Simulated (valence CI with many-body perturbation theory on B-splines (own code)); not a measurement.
# Hyperfine factors and g values of Th XX

Calculated by valence CI with perturbative core correlation (CI+MBPT): three valence electrons over a frozen Dirac-Fock core [Xe] 4f14, radial functions for each j: 7 s, 7 p, 8 d, 6 f, 4 g, 1 h, with the one-electron correlation potential Σ1, the two-electron term Σ2, the three-electron term Σ3, Breit, model QED; selected CI, second order for the rest, scaled by the run's own slope (own B-spline code, finite nucleus).

No measured spectrum was set against this ion. As an estimate, terms of the open shell hold to 2 to 4 % of their energy, and close levels can change places. Excitations out of the core, of the other parity, are not computed and may begin above about 72.4 eV (a cautious bound); beyond it only levels of the ground parity were kept, without lifetimes.

A/g_I is the dipole constant over the nuclear g factor μ/I (μ in nuclear magnetons, uniformly magnetised nucleus), B/Q the quadrupole constant per barn. Both hold the static response of the core; the bare values leave it out. Large factors of s and p1/2 electrons are usually good to 5 to 10 %; those of open d and f shells near neutrality can be off by tens of per cent, and small factors of p3/2, d and f electrons come from cancelling terms and can be off by a factor of two or in sign, in half-filled shells by more. B is blank for J = 1/2, where it vanishes, and for nearly pure S terms. Energies count from the lowest level.

Levels are named by their leading jj configuration (3d3/2^4 stands for four electrons in 3d with j = 3/2), which in mixed levels can hold well under half, so a name can repeat and another be missing. Letters in brackets count levels of one name in rising energy.

| Level | E (eV) | g | A/g_I (MHz) | A/g_I bare | B/Q (MHz/b) | B/Q bare |
| --- | --- | --- | --- | --- | --- | --- |
| (5d3/2^3) J=3/2 | 0.00 | 0.676 | 11600 | 10400 | -7120 | -6480 |
| (5d3/2^2 5d5/2) J=5/2 [a] | 7.03 | 1.053 | 5510 | 5820 | -3940 | -3640 |
| (5d3/2^2 5d5/2) J=3/2 | 8.33 | 1.220 | 3500 | 4600 | -1780 | -1610 |
| (5d3/2^2 5d5/2) J=7/2 | 9.04 | 1.066 | 5790 | 6230 | 2040 | 1710 |
| (5d3/2^2 5d5/2) J=9/2 | 9.29 | 1.058 | 6090 | 6540 | 7570 | 6620 |
| (5d3/2^2 5d5/2) J=1/2 | 9.34 | 1.880 | -8470 | -4990 |  |  |
| (5d3/2^2 5d5/2) J=5/2 [b] | 13.45 | 1.328 | 1830 | 3370 | 10900 | 9720 |
| (5d3/2 5d5/2^2) J=7/2 [a] | 16.05 | 1.097 | 4420 | 4830 | -321 | -303 |
| (5d3/2 5d5/2^2) J=9/2 | 16.91 | 1.141 | 4240 | 4920 | 2190 | 1830 |
| (5d3/2 5d5/2^2) J=3/2 [a] | 17.82 | 1.138 | 4740 | 5490 | -7340 | -6590 |
| (5d3/2 5d5/2^2) J=1/2 | 18.37 | 1.453 | -3550 | -2080 |  |  |
| (5d3/2 5d5/2^2) J=5/2 [a] | 18.92 | 1.228 | 1190 | 1950 | 10300 | 9220 |
| (5d3/2 5d5/2^2) J=11/2 | 18.93 | 1.089 | 5110 | 5600 | 15700 | 14100 |
| (5d3/2 5d5/2^2) J=5/2 [b] | 20.27 | 1.107 | 5300 | 5930 | -3550 | -3210 |
| (5d3/2 5d5/2^2) J=7/2 [b] | 20.65 | 1.102 | 5160 | 5740 | 3410 | 3140 |
| (5d3/2 5d5/2^2) J=3/2 [b] | 24.11 | 0.969 | 8370 | 8590 | 8480 | 7640 |
| (5d5/2^3) J=9/2 | 25.80 | 1.150 | 3430 | 4040 | 1680 | 1540 |
| (5d5/2^3) J=3/2 | 28.65 | 1.055 | 4770 | 4980 | 2170 | 1970 |
| (5d5/2^3) J=5/2 | 30.71 | 1.163 | 3360 | 4040 | 1630 | 1500 |
| (5d3/2^2 6s) J=3/2 | 105.38 | 0.494 | -56000 | -52300 | 704 | 648 |
| (5d3/2^2 6s) J=5/2 | 106.08 | 1.026 | 76100 | 71400 | 502 | 468 |
| (5d3/2^2 6s) J=1/2 | 109.99 | 2.172 | 338000 | 317000 |  |  |
| (5d3/2 5d5/2 6s) J=7/2 [a] | 113.83 | 1.221 | 51600 | 48900 | 2950 | 2540 |
| (5d3/2 5d5/2 6s) J=5/2 [a] | 114.35 | 0.994 | -33400 | -30500 | 2590 | 2220 |
| (5d3/2 5d5/2 6s) J=3/2 [a] | 115.98 | 1.483 | 30900 | 30100 | 5450 | 4810 |
| (5d3/2 5d5/2 6s) J=5/2 [b] | 116.01 | 1.303 | 64000 | 60700 | -3790 | -3510 |
| (5d3/2 5d5/2 6s) J=9/2 | 116.47 | 1.204 | 43400 | 41400 | 14600 | 13100 |
| (5d3/2 5d5/2 6s) J=3/2 [b] | 116.96 | 1.189 | 18300 | 17900 | -4530 | -4120 |
| (5d3/2 5d5/2 6s) J=7/2 [b] | 117.17 | 0.973 | -29700 | -27000 | 14900 | 13400 |
| (5d3/2 5d5/2 6s) J=1/2 | 117.54 | 1.195 | -110000 | -102000 |  |  |
| (5d5/2^2 6s) J=9/2 | 123.71 | 1.238 | 41900 | 39800 | 10900 | 9740 |
| (5d5/2^2 6s) J=7/2 | 124.76 | 1.071 | -33900 | -30900 | 8690 | 7760 |
| (5d5/2^2 6s) J=5/2 | 125.22 | 1.358 | 71900 | 68000 | -5350 | -4750 |
| (5d5/2^2 6s) J=3/2 | 126.03 | 1.095 | -64700 | -59300 | -4330 | -3880 |
| (5d5/2^2 6s) J=1/2 | 130.52 | 1.968 | 345000 | 323000 |  |  |

Q: Take the isotope of mass number 229, with I = 5/2, μ = 0.46 μN and Q = 3.11 b. What is the hyperfine structure of (5d3/2^3) J=3/2?

A: From the table A = 2130 MHz, B = -22100 MHz. Shifts from the centre of gravity in MHz: F = 1: -26700, F = 2: -4710, F = 3: 11600, F = 4: 2460.

Cost: the run behind this needed 75 s of wall time on one thread of Intel Xeon at 2.3 GHz. The host was shared, so the time is rough.
